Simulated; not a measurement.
Species: C$_{2}$H$_{7}$BO, SMILES `CB(C)O` (C–B–O–H torsion 2°) (charge 0, multiplicity 1).

Problem. Give a relaxed geometry from PBE0-D4/def2-TZVP run with an electronic-structure code.

Solution. Several could match; the one computed here: the end point of this relaxation, one of several conformers (outside a Z-matrix the atoms follow the SMILES, hydrogens last).
Cartesian coordinates (Å) in one orientation:
```xyz
11

C     -1.247    -0.361     0.404
B      0.031     0.333    -0.204
C      1.465    -0.285    -0.056
O     -0.067     1.506    -0.893
H     -1.497    -1.241    -0.200
H     -1.060    -0.738     1.413
H     -2.137     0.275     0.436
H      2.201     0.187    -0.710
H      1.808    -0.157     0.978
H      1.467    -1.364    -0.237
H     -0.965     1.845    -0.931
```
